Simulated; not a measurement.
The same ligand exchange along the group Sc, Y.

Gas-phase electronic energies from the program, PBE0-D4/def2-TZVP geometries. CCSD(T)/CBS adds triple-zeta CCSD(T) − MP2 to the extrapolated MP2 energy (def2 sets, frozen cores). This one scheme is used for every species. DFT in def2-TZVPP. Elements past krypton have def2 core potentials. For Sc, Y outer-core shells are correlated without core-valence functions, which leaves a few kJ/mol of doubt a bond. Scalar relativity is left out up to krypton. One conformer a species, not always the lowest.

| reaction | CCSD(T)/CBS(def2) (eV) |
| --- | --- |
| `[CH3][Sc]([NH2])[F]` + HCl → `[CH3][Sc]([F])[Cl]` + NH₃ | ? |
| `[CH3][Y]([NH2])[F]` + HCl → `[CH3][Y]([F])[Cl]` + NH₃ | -1.40 |

(1) Fill in the missing values. (Estimate.)

Largest T1 diagnostic: 0.015, for `[CH3][Sc]([NH2])[F]`.

Answers

(1) The program gave: `[CH3][Sc]([NH2])[F]` + HCl → `[CH3][Sc]([F])[Cl]` + NH₃: -1.20 eV.

Wall-clock times of runs on species here: PBE0-D4/def2-TZVP vibrational analysis (6 runs), 1.5 to 95 s each. They ran on 2 to 4 threads of various AMD EPYC, Arm Neoverse and Intel Xeon processors (where recorded). Some shared hosts; development build.
